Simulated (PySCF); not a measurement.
NMR parameters of Cu(AsH3)(CN)

Cu(AsH3)(CN), CH3AsCuN.

Bonds: Cu1-As2 2.307 Å, Cu1-C6 1.869 Å, C6-N7 1.165 Å. As2 carries H3, H4, H5.

GIAO calculations in PySCF on the PBE0-D3(BJ)/def2-SVP structure: isolated species, non-relativistic, equivalent atoms averaged; basis pcSseg-1 (pcSseg-2 on Cu).

(1) Give the isotropic shieldings (ppm) with B3LYP, PBE, PBE0.

(2) And the chemical shifts, against references computed in the same way?

(3) Which part of the shielding of As2 depends on the functional?

(4) What couplings does PBE/pcJ-1 (pcSseg-1 on As, pcSseg-1 on Cu) give?

Answers

(1) 
```csv
atoms,environment,B3LYP,PBE,PBE0
As2,"arsenic bonded to Cu, 3 H",1732,1729,1780
Cu1,"Cu bonded to C, As",1305,1167,1339
N7,nitrogen bonded to C,-91.9,-81.6,-89.2
C6,"carbon bonded to Cu, N",46.0,52.2,48.3
H3/H4/H5,hydrogen on an arsenic bonded to Cu,27.80,27.44,27.62
HOMO–LUMO gap (eV),–,6.07,4.17,6.48
```

(2) 
```tsv
atoms	nucleus, reference	B3LYP	PBE	PBE0
As2	⁷⁵As, AsH3	132	142	131
N7	¹⁵N, NH3	355.4	346.6	354.9
C6	¹³C, TMS	133.2	127.8	136.1
H3/H4/H5	¹H, TMS	3.59	3.76	3.65
```

(3) Diamagnetic: B3LYP 2875, PBE 2876, PBE0 2876 ppm; paramagnetic: B3LYP -1143, PBE -1146, PBE0 -1096 ppm. The diamagnetic part, set mainly by inner electrons, hardly moves; the paramagnetic part goes with low-lying magnetically allowed excitations and carries the spread.

(4) ¹J(C6,N7) = -5.6, ²J(H3,H4) = -8.5 Hz (averaged over equivalent pairs; isotopes ¹³C, ¹⁵N, ¹H).

Relativistic effects, spin–orbit coupling among them, are left out; they matter for As and for the light atoms bonded to it. Experimental scales use liquid or dissolved standards, which lie at an offset from isolated NH3 (liquid NH3: subtract about 20 ppm). Unscaled 15N shifts of sp2 nitrogen come out 20 to 40 ppm too high even then.

Run times: 4 timed runs behind this (inputs of 7 atoms) took 14 to 25 s of wall time each, on one thread (processor not recorded). For example: B3LYP/pcSseg-1 Cu:pcSseg-2 NMR shielding, 14 s; PBE0/pcSseg-1 Cu:pcSseg-2 NMR shielding, 18 s; PBE/pcSseg-1 Cu:pcSseg-2 NMR shielding, 23 s. The times give a sense of scale, and aren't a controlled comparison.
